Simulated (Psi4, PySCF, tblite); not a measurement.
Intermolecular potential of C2H6 ··· CH3F (SMILES CC and CF). Monomers: optimised at B3LYP-D3(BJ) (def2-TZVP), held rigid. Orientation: a random orientation, not optimised. Only R, the distance of the centres of mass, is varied, so the lowest point isn't the relaxed dimer.

Geometry at R = 4.79 Å (first 8 atoms: monomer A):
```
13

C      0.7614     0.0514     0.0045
C     -0.7614    -0.0514    -0.0045
H      1.0886     1.0887     0.1002
H      1.1915    -0.3460    -0.9170
H      1.1921    -0.5081     0.8372
H     -1.1921     0.5083    -0.8370
H     -1.1915     0.3457     0.9171
H     -1.0886    -1.0886    -0.1005
C      1.6906    -2.3078     3.2969
F      2.9884    -2.0829     3.7392
H      1.2482    -1.3545     3.0047
H      1.7230    -2.9843     2.4419
H      1.1153    -2.7554     4.1083
```

Methods: MP2/aug-cc-pVDZ = DF-MP2/aug-cc-pVDZ, frozen core, counterpoise-corrected in Psi4; GFN2-xTB (tblite); revPBE-D3(BJ)/def2-TZVP, counterpoise-corrected (Psi4); PBE/def2-TZVP, counterpoise-corrected (Psi4); RKS-B3LYP/LANL2DZ = PySCF with restricted B3LYP/LANL2DZ, no counterpoise correction.

Interaction energies in kJ/mol (negative: bound); R is the distance of the centres of mass, d the H5···H11 distance.

| R / Å | d / Å | MP2/aug-cc-pVDZ | GFN2-xTB | revPBE-D3(BJ)/def2-TZVP | PBE/def2-TZVP | RKS-B3LYP/LANL2DZ |
|---|---|---|---|---|---|---|
| 4.18 | 1.83 | 7.14 | 6.40 | 5.14 | 7.41 | 7.76 |
| 4.41 | 2.01 | 2.29 | 1.27 | 0.69 | 2.79 | 2.72 |
| 4.57 | 2.14 | 0.57 | -0.39 | -0.85 | 1.12 | 1.01 |
| 4.79 | 2.33 | -0.55 | -1.33 | -1.80 | -0.04 | -0.02 |
| 5.02 | 2.53 | -0.93 | -1.50 | -2.04 | -0.50 | -0.30 |
| 5.16 | 2.65 | -0.96 | -1.43 | -1.99 | -0.58 | -0.29 |
| 5.51 | 2.97 | -0.79 | -1.10 | -1.60 | -0.52 | -0.12 |
| 5.81 | 3.25 | -0.59 | -0.81 | -1.20 | -0.37 | 0.00 |
| 6.25 | 3.66 | -0.36 | -0.51 | -0.72 | -0.17 | 0.08 |
| 7.01 | 4.39 | -0.15 | -0.23 | -0.27 | -0.01 | 0.06 |
| 7.95 | 5.30 | -0.05 | -0.10 | -0.08 | 0.02 | 0.03 |
| 9.26 | 6.59 | -0.01 | -0.04 | -0.02 | 0.02 | 0.01 |

Lowest grid point: MP2/aug-cc-pVDZ -0.96 kJ/mol at R = 5.16 Å; GFN2-xTB -1.50 kJ/mol at R = 5.02 Å; revPBE-D3(BJ)/def2-TZVP -2.04 kJ/mol at R = 5.02 Å; PBE/def2-TZVP -0.58 kJ/mol at R = 5.16 Å; RKS-B3LYP/LANL2DZ -0.30 kJ/mol at R = 5.02 Å.
